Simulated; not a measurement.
The numbers below are computed, except where a source is named.
Ba IV, configuration [Kr] 4d10 5s2 5p(1/2: 2, 3/2: 3). Code: a radial shooting solver on a logarithmic mesh with Libxc functionals. Model: Dirac Kohn-Sham, PBE, spin-unpolarised, spherical densities, finite nucleus; Fermi nuclear charge, rms radius 4.8378 fm.

Radial electron density D(r) = 4 pi r^2 rho(r):

r (bohr)  D(r) (e/bohr)
0.001565          5.182
0.00207           8.164
0.002739          12.63
0.003624          19.06
0.004795          27.87
0.006294          38.73
0.008328          51.50
0.01102           63.84
0.01458           72.47
0.01929           74.34
0.02552           69.77
0.03377           65.18
0.04468           70.03
0.05912           85.32
0.07823           95.51
0.1035            85.58
0.1369            70.22
0.1798            74.63
0.2378            80.96
0.3147            56.61
0.4164            30.13
0.5509            31.22
0.729             30.21
0.9645            16.42
1.276             8.388
1.689             5.898
2.234             2.857
2.956            0.6642
3.911           0.06415
5.175          0.001981

D(r) has 4 maxima, at r = 0.0180, 0.0789, 0.225, 0.626 bohr, and minima at 0.0349, 0.147, 0.462 bohr, inside which lie 2.02, 11.15, 28.98 electrons.

The calculation behind this took 0.09 s of wall time on one thread (processor not recorded).
